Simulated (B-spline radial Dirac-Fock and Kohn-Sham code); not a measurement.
# EELS cross sections of the Db P1 (6s) edge

System: neutral dubnium in the configuration 1s2 2s2 2p6 3s2 3p6 3d10 4s2 4p6 4d10 4f14 5s2 5p6 5d10 5f14 6s2 6p6 6d3 7s2 (predicted ground configuration). The computed values come from an atomic code on a B-spline grid: the first Born approximation with generalised oscillator strengths from a Dirac-Hartree-Slater potential (longitudinal and transverse terms; continuum final states only, so no white lines or fine structure). The edge is taken at 89.04 eV (orbital energy of the model).

The run's input, task.json:

```json
{"items": [{
  "Z": 105,
  "q": 0,
  "cfg": [[1, 0, 2], [2, 0, 2], [2, 1, 6], [3, 0, 2], [3, 1, 6], [3, 2, 10], [4, 0, 2], [4, 1, 6], [4, 2, 10], [4, 3, 14], [5, 0, 2], [5, 1, 6], [5, 2, 10], [5, 3, 14], [6, 0, 2], [6, 1, 6], [6, 2, 3], [7, 0, 2]],
  "A": 268,
  "rrms": 5.9599,
  "do": "eels",
  "beams": [[60, 5], [60, 20], [80, 5], [80, 10], [100, 5], [100, 50], [100, 100], [120, 5], [120, 50], [200, 10], [200, 20], [200, 50], [200, 100], [300, 50]]
}]}
```

Run with: `python xray2_run.py task.json out`

Edge shape dσ/dE in barn per eV:

```
E − edge (eV)  80 kV, 10 mrad  100 kV, 5 mrad  100 kV, 50 mrad
            1             347             202              655
            3             312             181              609
            6             267             154              548
           10             219             125              483
           15             174            98.2              419
           20             140            78.7              367
           30            95.3            53.7              289
           40            67.4            38.1              236
           50            49.1            27.9              199
           65            32.0            18.4              161
           80            22.0            12.8              131
          100            14.4            8.41             95.7
          125            9.15            5.40             63.7
          150            6.23            3.68             45.7
          200            3.32            1.95             28.2
          250            2.00            1.15             17.7
          300            1.29           0.729             10.5
```

For the first setting the maximum lies 1 eV above the edge. The intensity 300 eV above the edge is 0.37 % of the maximum.
